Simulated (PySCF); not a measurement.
The PySCF input:
```python
from pyscf import gto, scf, dft

mol = gto.M(
    atom='''
H    -0.00000000   -0.00000000   -0.38834947
H     0.00000000    0.00000000    0.38834947
''',
    basis='3-21g',
    verbose=4,
)

mf = dft.RKS(mol)
mf.xc = 'r2scan'
mf.kernel()
```

Q: What is the computed HOMO energy (PySCF with R2SCAN/3-21G)?

A: -10.57 eV
